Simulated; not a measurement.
Values are calculated unless marked as measured or tabulated.
Ionisation ladder of americium, from Am LXXXIX to Am XCV. Each ion is in the ground configuration listed by NIST, and IE = E(next ion) - E(this ion), with E = 0 for the bare nucleus. Level of theory: Dirac Kohn-Sham, relativistic LDA (MacDonald-Vosko exchange, VWN5 correlation), spin-unpolarised, spherical densities, finite nucleus; open shells fill j = l - 1/2 first; Fermi nuclear charge, rms radius 5.9048 fm (a radial shooting solver on a logarithmic mesh with Libxc functionals).

species    configuration  E (hartree)  IE, Delta-SCF (eV)  -e(HOMO) (eV)   HOMO  <r> HOMO (bohr)  IE, NIST (eV)    kind  error (eV)
Am LXXXIX   [He] 2s2 2p3  -16489.2831               28452          28225  2p3/2           0.0523          28500  theory       -48.4
Am XC       [He] 2s2 2p2  -15443.7052               33720          33435  2p1/2           0.0421          33700  theory       +20.5
Am XCI      [He] 2s2 2p1  -14204.5009               34291          34006  2p1/2           0.0419          34300  theory        -9.2
Am XCII         [He] 2s2  -12944.3356               35068          34847  2s1/2           0.0521          35100  theory       -32.5
Am XCIII        [He] 2s1  -11655.6274               35489          35286  2s1/2           0.0519          35549  theory       -60.0
Am XCIV             [He]  -10351.4167              139830         138805  1s1/2           0.0130         139770  theory       +60.7
Am XCV               1s1   -5212.7534              141846         140856  1s1/2           0.0129         142154  theory      -307.3

Reference values: NIST Atomic Spectra Database (exp. = measured, semi-emp. = semi-empirical, theory = theoretical value adopted there). Errors are taken from the NIST values before rounding. The ionisation energy per charge of the ion left behind rises most, in proportion, at Am XCIV ([He]), from 381.61 to 1487.6 eV. Spin polarisation and multiplet splitting are left out, so open shells lie too high by an amount that depends on their filling.

Beside tabulated values, note that spin-unpolarised runs miss the spin-polarisation part of the exchange energy of open shells.

Timing: 7 timed runs behind this took 0.01 to 0.03 s of wall time each (median 0.02 s), on one thread (processor not recorded).
